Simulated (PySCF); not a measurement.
## Energy profile

The step: C₂H₈AlN ([CH3][Al]([CH3])[NH2]) → CH₄AlN ([CH3][Al][NH]) + CH₄; bonds formed: C2–H4; bonds broken: Al1–C2, N3–H4 (atoms numbered as in the saddle structure below).

```tsv
atom	x (Å)	y (Å)	z (Å)
Al1	-0.1715	-0.6315	-0.2624
C2	0.4663	0.7325	1.3283
N3	-0.0893	-1.8900	0.8545
H4	0.2858	-0.5432	1.4421
C5	-0.4468	0.3306	-1.9281
H6	-0.3881	1.4062	1.2086
H7	1.3252	1.1230	0.7732
H8	0.7421	0.7804	2.3850
H9	-0.2143	-2.8770	0.9979
H10	-1.2094	1.1066	-1.8197
H11	-0.7734	-0.3544	-2.7142
H12	0.4733	0.8166	-2.2653
```

Electronic energies by CCSD(T) at an estimated basis limit (MP2 extrapolated from triple and quadruple zeta, plus CCSD(T) − MP2 in triple zeta), on PBE0-D4/def2-TZVP structures; C2H8AlN, singlet; no counterpoise correction. PySCF 2.14 with density fitting (its default auxiliary sets; JK sets also for MP2 and CCSD(T)); basis: def2-TZVPP and def2-QZVPP; cores frozen in the correlated methods. Extrapolation: Hartree–Fock as exp(−7.88 √X), correlation as X^−2.97.

Problem. Give the profile in eV, counted from the start structure. (An estimate is asked for; the value comes from the calculation.)

Solution. Computed:
```tsv
point	eV
start structure	0.000
saddle	3.179
end structure	2.550
separated: CH4AlN (linked as [CH3][Al][NH]; Al1, N3, C5, H9, H10, H11, H12; singlet) + CH4 (C2, H4, H6, H7, H8; singlet)	2.622
```

The T1 diagnostic stays at or below 0.020.

For scale, one of the runs: CCSD(T)/def2-TZVPP, 247 basis functions, launched by `OMP_NUM_THREADS=4 python run.py`. The run took 23 min on 4 CPU threads of an Intel Xeon (shared host), with 4.7 GiB of host memory at its peak.
